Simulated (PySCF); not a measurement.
Does the structure fit the spectrum?

A compound C₇H₁₄Si gives the data below (simulated from a calculation) and was assigned the structure `C=C[SiH]1CCCCC1`.

¹³C{¹H} NMR (computed): δ 120.6 (CH, 2C), 29.8 (CH3, 3C), 21.4 (C), 1.7 (CH).

¹H NMR (300 MHz, computed): δ 7.37 (m, 2H), 3.77 (d, 2H), 1.12 (s, 9H), 0.77 (m, 1H).

Method: geometry from GFN2-xTB, shieldings: GIAO PBE0/pcSseg-1, in PySCF 2.14.0 with density-fitted response routines (in vacuum, rapidly exchanging positions averaged, one conformer, non-relativistic).

Referencing at the same level of theory: ¹H and ¹³C vs TMS.

(1) Compare with the shifts computed for the proposed structure, pairing carbons in order of shift.

(2) Which isomer fits?

Results:

(1) Atom-mapped SMILES (the numbers label the heavy atoms): `[CH2:1]=[CH:2][SiH:3]1[CH2:4][CH2:5][CH2:6][CH2:7][CH2:8]1`; H(Xn) means a hydrogen on atom n.

| atom | computed for proposal | given list | difference |
| --- | --- | --- | --- |
| C2 | 143.9 | 120.6 | +23.3 |
| C1 | 142.1 | 120.6 | +21.5 |
| C6 | 33.8 | 29.8 | +4.0 |
| C5 | 29.5 | 29.8 | -0.3 |
| C7 | 29.5 | 29.8 | -0.3 |
| C4 | 16.2 | 21.4 | -5.2 |
| C8 | 16.2 | 1.7 | +14.5 |

The rms difference is 13.4 ppm and the largest +23.3 ppm at C2 (alkene CH). The proposal also would give 5 carbon signals, not 4. The carbon types in order of shift don't match either: CH, CH2, CH2, CH2, CH2, CH2, CH2 for the proposal against CH, CH, CH3, CH3, CH3, C, CH in the data. The proposal doesn't fit.

(2) `CC(C)(C)[SiH2]C1C=C1`.

1. Carbon types of the structure: 1 × C, 3 × CH, 3 × CH3, leaving 2 H on heteroatoms.
2. δC 120.6: alkene CH; as expected for a trigonal carbon in a double bond.
3. δC 1.7: three-membered-ring carbon; carbons of three-membered rings are unusually shielded.
4. δH 7.37: hydrogen on an alkene CH; a vinylic proton, deshielded by the sp2 carbon and the C=C anisotropy.
5. δH 0.77: hydrogen on a three-membered-ring carbon; cyclopropane-type protons are shielded by the ring.

The shifts were computed for this structure.

Shifts are as computed. Against solution values, carbons near 30 ppm lie about +3 ppm off and those near 130 ppm about +5 ppm. Of 1211 compounds with measured shifts, 218 miss one by over three times the rms of a fit or turn the order of signals round; such compounds aren't used in these exercises. No couplings were computed; multiplicities are counted from neighbouring protons, with m where these are inequivalent, close in shift, in a saturated or five-membered ring or joined by F or P, and br s for small geminal =CH2 splittings.

Of two timed runs behind this (PBE0/pcSseg-1 NMR shielding; inputs of 22 atoms), the shorter needed 51 s of wall time and the longer 95 s, on one thread of Arm Neoverse V2 (where recorded). Some hosts were shared with other jobs, which can slow a run.
